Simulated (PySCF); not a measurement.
Constitutional and geometric isomers with formula C2H4Si. Gas-phase values, no solvent. Strings in code marks are SMILES.

Quantity: vertical ionisation energy (energy after one electron is removed minus that of the parent at the parent's geometry), in eV.

Level 1: ωB97X-D3(BJ)/def2-TZVP (PySCF)
Level 2: PBE/6-31G* // ωB97X-D3(BJ)/def2-TZVP (PySCF)
Level 3: minus the HOMO energy of HF/STO-3G // ωB97X-D3(BJ)/def2-TZVP (PySCF)
Level 4: minus the HOMO energy of PBE-D3(BJ)/def2-TZVP // ωB97X-D3(BJ)/def2-TZVP (PySCF)

| species | level 2 | level 3 | level 4 |
|---|---|---|---|
| `C1=[SiH]C1` | 8.12 | 5.21 | 5.09 |
| `C#C[SiH3]` | 10.27 | 8.78 | 7.11 |

### Question
What does level 1 give for each?

### Answer

- `C1=[SiH]C1`: 8.12
- `C#C[SiH3]`: 10.84
